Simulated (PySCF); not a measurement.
## Ionisation energy of Bh(69+) by level of theory

Bh(69+) [Kr] 4d2 (3F) → Bh(70+) [Kr] 4d1 (2D), as a difference of total energies. Computed with PySCF 2.14 in an even-tempered Gaussian basis (17 s from 12 bohr⁻², ratio 2.5; 14 p from 16 bohr⁻², ratio 2.5; 8 d from 16 bohr⁻², ratio 2.5; 4 f from 66 bohr⁻², ratio 2.7; 3 g from 98 bohr⁻², ratio 2.7), with the spin-free X2C one-electron Hamiltonian (Gaussian nucleus). Correlated levels: outer shells: [Ar] 3d10 frozen; virtual orbitals above 40 to 60 times the deepest correlated orbital energy dropped. The calculations carry no spin-orbit coupling.

```tsv
method	ionisation energy (eV)
UHF	5007.2
LDA	5008.6
PBE	5009.1
PBE0	5009.1
r2SCAN	5009.0
BP86	5009.5
r2SCANh	5009.0
MP2 (outer shells)	5006.8
SCS-MP2 (outer shells)	5006.8
```

Spin-orbit coupling is strong in these open shells (close to jj coupling). The scalar numbers leave it out and a first-order estimate fails, so it can dominate the gap to the real levels.

Breit and QED terms and the two-electron picture change are absent.

For comparison: 5080 ± 50 eV (theoretical estimate listed by NIST; NIST Atomic Spectra Database, ionization energies).
